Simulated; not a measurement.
Results of a calculation; reference values are marked as such.
Question: Successive ionisation energies (eV) of one element, from differences of total energies of ions in their ground configurations, starting at charge 44: 2342.3, 2410.1, 2478.4, 2547.3, 2665.3, 2736.7, 2808.7, 2881.1, 3161.3, 3231.3, 3301.6, 3372.1, 3697.4, 3773.7, 3980.3, 4054.6, 6567.1, 6728.7, 6891.7, 7056.1, 7221.9, 7389.1. Code: a radial shooting solver on a logarithmic mesh with Libxc functionals. Model: Dirac Kohn-Sham, BLYP, spin-unpolarised, spherical densities, finite nucleus; open shells fill j = l - 1/2 first; Fermi nuclear charge, rms radius 5.7211 fm. Which element is it?

Answer: Radium (Z = 88). The first species listed is Ra44+ in [Kr] 4d8, the last Ra65+ in [Ar] 3d5.

Time and hardware: 23 timed runs behind this took 0.05 to 0.09 s of wall time each (median 0.07 s), on one thread (processor not recorded).
